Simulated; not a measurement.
Mulliken charges of `C[BH][Zn][OH]` from ωB97M-V/def2-TZVPP (PBE0-D4/def2-TZVP geometry).

```csv
atom,x (Å),y (Å),z (Å),charge (e)
C1,0.041,0.786,-1.485,-0.336
B2,-0.143,-0.471,-0.592,0.000
Zn3,-0.077,-0.477,1.455,0.261
O4,-0.012,-0.368,3.239,-0.506
H5,-0.470,0.734,-2.450,0.121
H6,-0.128,1.758,-1.021,0.118
H7,1.120,0.743,-1.728,0.106
H8,-0.263,-1.525,-1.160,0.074
H9,-0.069,-1.180,3.742,0.162
```

Problem. By hand: the dipole of these point charges (1 e Å = 4.8032 D).

Solution. Σ q r = (-0.012, -0.131, -0.840) e Å, of length 0.850 e Å = 4.08 D.

Problem. How does the dipole of the full density compare? (Estimate.)

Solution. Computed: (0.001, -0.171, -0.381) e Å, 2.01 D; the point charges give 2.03 times that, at 15° from its direction.

Point charges leave out the atoms' own dipoles, such as those of lone pairs, and Mulliken's split depends on the basis, so the two needn't agree.

Wall-clock times of runs on this molecule (9 atoms): PBE0-D4/def2-TZVPP single point, 1.6 s; PBE0-D4/def2-TZVP vibrational analysis, 66 s. They ran on 4 threads of Intel Xeon Platinum 8488C. The hosts were shared, so the times are rough. The program was a development build.
